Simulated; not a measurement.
Reactions of `O[SiH](Cl)[Si](O)(Cl)Cl`.

Program: an electronic-structure code. Geometries: PBE0-D4/def2-TZVP. ΔE: electronic, gas phase. CCSD(T)/CBS is the MP2 limit (def2-TZVPP, def2-QZVPP) plus CCSD(T) − MP2 in def2-TZVPP, frozen cores. This one scheme is used for every species, atoms too. Functionals use def2-TZVPP. B3LYP here is the variant with VWN-RPA as its local correlation; programs differ in this. No spin–orbit coupling; open shells (•) take unrestricted orbitals. Spin–orbit coupling would lower the free atoms: a little for Cl, O, Si. Each species was taken in one conformer, which may not be the lowest.

```
                                                                                reaction  CCSD(T)/CBS(def2) (kJ/mol)
                                 `O[SiH](Cl)[Si](O)(Cl)Cl` → 3 Cl• + 3 H• + 2 O• + 2 Si•                           ?
                           `O[SiH](Cl)[Si](O)(Cl)Cl` + H₂ → `O[SiH2][Si](O)(Cl)Cl` + HCl                          90
`O[SiH](Cl)[Si](O)(Cl)Cl` + `N[SiH](O)Cl` → `O[Si@@H](Cl)N[Si@@H](O)Cl` + `O[SiH](Cl)Cl`                         -92
     `O[SiH](Cl)[Si](O)(Cl)Cl` + `Cl[SiH2]Cl` → `O[SiH](Cl)[SiH](Cl)Cl` + `O[SiH](Cl)Cl`                          -2
                                `O[SiH](Cl)[Si](O)(Cl)Cl` → `O[Si](O)(Cl)Cl` + `[SiH]Cl`                           ?
   `O[SiH](Cl)[Si](O)(Cl)Cl` + `C[SiH](O)O` → `C[Si@@H](O)O[Si@H](O)Cl` + `O[SiH](Cl)Cl`                        -151
                                `O[SiH](Cl)[Si](O)(Cl)Cl` → `O[Si](Cl)(Cl)Cl` + `O[SiH]`                         193
      `O[SiH](Cl)[Si](O)(Cl)Cl` + `O[SiH](O)O` → `O[SiH](O)O[SiH](O)Cl` + `O[SiH](Cl)Cl`                        -148
                                  `O[SiH](Cl)[Si](O)(Cl)Cl` → `O[SiH](Cl)Cl` + `O[Si]Cl`                           ?
                     `O[SiH](Cl)[Si](O)(Cl)Cl` + CH₃OH → `CO[SiH](O)Cl` + `O[SiH](Cl)Cl`                        -130
```

**Question.** Fill in the missing values. (An estimate is asked.)

**Answer.** The calculation gave: `O[SiH](Cl)[Si](O)(Cl)Cl` → 3 Cl• + 3 H• + 2 O• + 2 Si•: +3637.2 kJ/mol; `O[SiH](Cl)[Si](O)(Cl)Cl` → `O[Si](O)(Cl)Cl` + `[SiH]Cl`: +179.4 kJ/mol; `O[SiH](Cl)[Si](O)(Cl)Cl` → `O[SiH](Cl)Cl` + `O[Si]Cl`: +123.4 kJ/mol.

Largest T1 diagnostic: 0.016, for `O[SiH]`.

Wall times of runs on species here (2 to 14 atoms): PBE0-D4/def2-TZVPP single point (20 runs), 0.05 to 9.5 s each on 2 to 4 threads, plus one NVIDIA H100 GPU for 6 of the runs; MP2/def2-QZVPP single point (13 runs), 3 to 24 s each on 2 to 4 threads, plus one NVIDIA H100 GPU for 7 of the runs; CCSD(T)/def2-QZVPP single point (7 runs), 0.15 s to 1.9 min each on 2 to 4 threads, plus one NVIDIA H100 GPU for one of the runs; PBE0-D4/def2-TZVP relaxation (20 runs), 0.15 s to 2.8 min each on 2 to 4 threads, plus one NVIDIA H100 GPU for 7 of the runs. They ran on AMD EPYC 7R13 or Arm Neoverse V2 (where recorded). Some hosts and some GPUs were shared, and the program was a development build.
